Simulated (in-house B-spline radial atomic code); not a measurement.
Whole-atom quantities along the 60-electron series, configuration [Kr] 4d10 4f14. Computed with a radial B-spline atomic code at the basis-set limit: non-relativistic Hartree-Fock, average of the configuration, point nuclei.

For ions that NIST doesn't list, the configuration is carried over from the isoelectronic series.

This level leaves out relativity, spin-orbit splitting included, which matters for heavy ions.

| ion | Z | E/Z² (Eh) | Σ<r²> (bohr²) | n(0)/Z³ (bohr⁻³) | Lamb diamagnetic shielding (ppm) | repulsion over attraction |
| --- | --- | --- | --- | --- | --- | --- |
| Sg46+ | 106 | -3.094 | 3.1779 | 0.72393 | 13117.5 | 0.1124 |
| Bh47+ | 107 | -3.1014 | 3.092 | 0.72414 | 13259.7 | 0.11153 |
| Hs48+ | 108 | -3.1086 | 3.0096 | 0.72434 | 13401.9 | 0.11068 |
| Mt49+ | 109 | ? | ? | ? | ? | ? |
| Ds50+ | 110 | -3.1227 | 2.8547 | 0.72474 | 13686.3 | 0.10901 |
| Rg51+ | 111 | -3.1296 | 2.7818 | 0.72493 | 13828.5 | 0.10819 |
| Cn52+ | 112 | ? | ? | ? | ? | ? |
| Fl54+ | 114 | -3.1496 | 2.5794 | 0.72549 | 14255 | 0.10579 |
| Mc55+ | 115 | ? | ? | ? | ? | ? |
| Lv56+ | 116 | -3.1625 | 2.4568 | 0.72585 | 14539.3 | 0.10425 |
| Ts57+ | 117 | -3.1688 | 2.3988 | 0.72603 | 14681.4 | 0.10349 |
| Og58+ | 118 | -3.175 | 2.3429 | 0.72621 | 14823.6 | 0.10274 |

(1) Fill in the row of Mt49+.

(2) Fill in the row of Cn52+.

(3) Fill in the row of Mc55+.

(4) With what power of Z does the column «Σ<r²> (bohr²)» change over this range?

## Answers

(1) E/Z² (Eh): -3.1157; Σ<r²> (bohr²): 2.9306; n(0)/Z³ (bohr⁻³): 0.72454; Lamb diamagnetic shielding (ppm): 13544.1; repulsion over attraction: 0.10984.

(2) E/Z² (Eh): -3.1364; Σ<r²> (bohr²): 2.7117; n(0)/Z³ (bohr⁻³): 0.72512; Lamb diamagnetic shielding (ppm): 13970.6; repulsion over attraction: 0.10738.

(3) E/Z² (Eh): -3.1561; Σ<r²> (bohr²): 2.517; n(0)/Z³ (bohr⁻³): 0.72568; Lamb diamagnetic shielding (ppm): 14397.1; repulsion over attraction: 0.10501.

(4) A fit of the logarithm of its size against log Z from Z = 106 to 118 has slope -2.84. Unscreened non-relativistic hydrogenic orbitals would give -2.

Timing: 12 timed runs behind this took 0.05 to 0.09 s of wall time each (median 0.08 s), on one thread (processor not recorded).
